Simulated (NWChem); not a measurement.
```
           SMILES  formula  geometry optimised at
-  --------------  -------  ---------------------
A       [TiH3][I]    TiH3I          PBE0/def2-SVP
B        [Te](C)C   C2H6Te          PBE0/def2-SVP
C          [TiH4]     TiH4          PBE0/def2-SVP
D  C1=C[SiH2]C=N1  C3H5NSi          PBE0/def2-SVP
```

### Question
Rank by dipole moment, lowest first, as NWChem gives it at BLYP/def2-SVP; def2 core potentials past Kr. Flexible species stand in one conformer each, which need not be the lowest.

### Answer
C (0.00 D), A (0.29 D), B (1.09 D), D (1.40 D)
